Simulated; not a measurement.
Basis sets compared for (MeBe-mu-H)2 (C2H8Be2). The state is a singlet with charge 0. Geometry PBE0-D4/def2-TZVP. The program on 2 threads of Intel Xeon 6975P-C on a shared host; times are rough, and most runs start from earlier orbitals.

```xyz
12

Be    0.349    0.939    0.090
Be   -0.350   -0.937   -0.108
C     0.905    2.521    0.256
C    -0.903   -2.522   -0.257
H    -0.612    0.133    0.884
H     0.610   -0.130   -0.903
H     1.827    2.717   -0.300
H     1.084    2.793    1.301
H     0.156    3.231   -0.118
H    -0.239   -3.208    0.286
H    -0.923   -2.871   -1.294
H    -1.904   -2.667    0.162
```

Binding counts from free atoms (Be singlet, C triplet, H doublet) in the same basis, without a counterpoise term.

| level | functions | energy (Eh) | HOMO (eV) | LUMO (eV) | binding per atom (eV) | wall time |
| --- | --- | --- | --- | --- | --- | --- |
| PBE-D4/def2-SVP | 86 | -110.2404 | -6.70 | -2.58 | 3.46 | 0.55 s |
| PBE0-D4/def2-SVP | 86 | -110.2785 | -8.10 | -1.80 | 3.44 | 0.5 s |

Problem. Estimate the rows for PBE-D4/def2-TZVP (with forces), PBE0-D4/def2-TZVP.

Solution. 
```csv
level,functions,energy (Eh),HOMO (eV),LUMO (eV),binding per atom (eV),wall time
PBE-D4/def2-TZVP (with forces),148,-110.3660,-6.77,-2.63,3.45,1.2 s
PBE0-D4/def2-TZVP,148,-110.4008,-8.12,-1.80,3.43,1.1 s
```
